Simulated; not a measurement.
Task: Isoelectronic series with 15 electrons, each ion in its NIST ground configuration. Calculated with a radial shooting solver on a logarithmic mesh with Libxc functionals: Dirac Kohn-Sham, BLYP, spin-unpolarised, spherical densities, finite nucleus; open shells fill j = l - 1/2 first; Fermi nuclear charge, rms radius of each element as measured or else 0.836 A^(1/3) + 0.57 fm. Total energies (hartree) and orbital eigenvalues (eV):

| ion | configuration | E (hartree) | 3p3/2 | 3p1/2 | 3s1/2 | 2p3/2 |
|---|---|---|---|---|---|---|
| Lr88+ | [Ne] 3s2 3p3 | -26658.7592 | -13201.41 | -15109.61 | -15402.44 | -30860.42 |
| Bh92+ | [Ne] 3s2 3p3 | -29339.3604 | -14426.35 | -16776.05 | -17083.86 | -33606.40 |
| Mt94+ | [Ne] 3s2 3p3 | -30764.5888 | -15061.51 | -17667.27 | -17980.60 | -35026.44 |

Estimate the row of Db90+ ([Ne] 3s2 3p3).

Result: E (hartree) -27971.6988; 3p3/2 -13806.36; 3p1/2 -15924.35; 3s1/2 -16225.09; 2p3/2 -32217.79.

Timing: 4 timed runs behind this took 0.06 s of wall time each, on one thread (processor not recorded).
